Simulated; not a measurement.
`[CH3][AlH][BH]S` + `CCC=O` → `[CH3][AlH][CH]=O` + `CCBS`  (formal exchange of groups at the Al–B bond)

Program: an electronic-structure code. Geometries: PBE0-D4/def2-TZVP. ΔE: electronic, gas phase. CCSD(T)/CBS adds triple-zeta CCSD(T) − MP2 to the extrapolated MP2 energy (def2 sets, frozen cores). This one scheme is used for every species. DFT in def2-TZVPP. One conformer a species, not always the lowest.

```tsv
level	ΔE (eV)
revPBE-D4	-0.05
BLYP-D4	-0.13
r2SCAN-D4	-0.05
ωB97M-V	-0.14
B2PLYP	-0.11
HF/def2-SVP	-0.07
MP2/def2-QZVPP	-0.14
CCSD/CBS(def2)	-0.10
```

Task: What does CCSD(T)/CBS give? (Best estimate.)

Result: The calculation gave: -0.10 eV. The listed levels differ from it by 0.05, -0.03, 0.05, -0.04, -0.01, 0.03, -0.04, 0.00 eV.

Largest T1 diagnostic among the species: 0.014.

At CCSD(T), def2-SVP lies +0.05 eV from the extrapolated value and def2-TZVPP +0.01 eV. Leaving LDA and LC-ωPBE aside and taking each functional with its dispersion term where it has one, the values, not all of them listed here, spread over 0.12 eV, from ωB97M-V to HSE06-D4. LDA lies +0.03 eV from PBE without D4.

CCSD(T)/CBS has its own doubt, a few kJ/mol and more with outer-core shells, so smaller differences from it don't rank the levels.

Wall-clock times of runs on species here (9 to 11 atoms): revPBE-D4/def2-TZVPP single point (4 runs), 0.95 to 2.9 s each; PBE0-D4/def2-TZVP vibrational analysis (4 runs), 49 s to 4.3 min each. They ran on 2 to 4 threads of various AMD EPYC and Arm Neoverse processors (where recorded). Some hosts were shared, so the times are rough. The program was a development build.
